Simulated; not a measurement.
Fm4+, configuration [Rn] 5f10. All-electron calculation, Dirac Kohn-Sham, PBE, spin-unpolarised, spherical densities, point nucleus; open shells fill j = l - 1/2 first. Program: a radial shooting solver on a logarithmic mesh with Libxc functionals.

Normalised radial functions P(r) = r R(r) (large component), r in bohr:

```
   r/bohr * 5d3/2 (the largest magnitude, 1.35, reaches the edge; | marks zero)
0.0007893                             *
  0.00107                             *
 0.001438                             *
 0.001949                             *
 0.002642                             *
  0.00358                             *
 0.004852                             *
 0.006576                             *
 0.008841                             *
  0.01198                             |*
  0.01624                             |*
  0.02201                             | *
  0.02983                             |   *
  0.04042                             |      *
  0.05479                             |         *
  0.07366                             |          *
  0.09983                             |        *
   0.1353                             *
   0.1834                  *          |
   0.2485             *               |
   0.3368                        *    |
   0.4528                             |             *
   0.6137                             |                          *
   0.8317                             |                       *
    1.127                             |           *
    1.528                             |   *
     2.07                             |*
    2.783                             *
    3.772                             *
    5.112                             *
    6.929                             *
```

5d3/2: eigenvalue -192.58 eV, 2 radial nodes at r = 0.136, 0.367 bohr, <r> = 0.725 bohr, 90 % of the charge inside 1.05 bohr.

Run time: the run behind this took 0.31 s (wall time) on one thread (processor not recorded).
